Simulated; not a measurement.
Consider the cleavage of the B–Si bond: `C#CB[SiH2][SeH]` + PH₃ → `C#CBP` + `[SiH3][SeH]`.

Isolated molecules relaxed with PBE0-D4/def2-TZVP; ΔE leaves out vibrations. CBS: MP2 limit from def2 TZ/QZ plus the TZ coupled-cluster correction, frozen cores. This one scheme is used for every species. DFT in def2-TZVPP. HSE06 is defined as in plane-wave codes. For Se outer-core shells are correlated without core-valence functions, which leaves a few kJ/mol of doubt a bond. Scalar relativity is left out up to krypton. Each species was taken in one conformer, which may not be the lowest. Close contacts that the SMILES don't draw, and that count in the energies: Se···B 2.28 Å in `C#CB[SiH2][SeH]`.

Task: Is it downhill or uphill in electronic energy at CCSD(T)/CBS, and by how much? (An estimate is asked.)

Result: the program gave: Downhill: ΔE = -35.4 kJ/mol.

Task: What do these levels give: LDA (SPW92), B97M-V, HSE06-D4, HSE06, LC-ωPBE, MP2/def2-SVP? (Estimate.)

Result: Computed: LDA (SPW92) -7.7, B97M-V -36.6, HSE06-D4 -25.5, HSE06 -30.0, LC-ωPBE -35.2, MP2/def2-SVP -31.4 kJ/mol.

Largest T1 diagnostic among the species: 0.017.

In def2-TZVPP, CCSD(T) changes the Hartree–Fock value by +54.8 kJ/mol (the triples alone add +7.4 kJ/mol) and MP2 changes it by +60.7 kJ/mol. From PBE to PBE0 (25 % exact exchange), in def2-TZVPP and without D4, ΔE moves by −6.3 kJ/mol. Leaving LDA and LC-ωPBE aside and taking each functional with its dispersion term where it has one, the values, not all of them listed here, spread over 31.2 kJ/mol, from BHLYP-D4 to revPBE-D4. LDA lies +16.2 kJ/mol from PBE without D4.

Wall times of runs on species here (4 to 10 atoms): revPBE-D4/def2-TZVPP single point (4 runs), 0.55 to 2.6 s each; BHLYP-D4/def2-TZVPP single point (4 runs), 0.65 to 4.4 s each; B97M-V/def2-TZVPP single point (4 runs), 2.4 to 11 s each; PBE0-D4/def2-TZVP vibrational analysis (4 runs), 8.5 s to 3.3 min each. They ran on 2 to 4 threads of Arm Neoverse V1 (where recorded). Some hosts were shared with other jobs. The program was a development build.
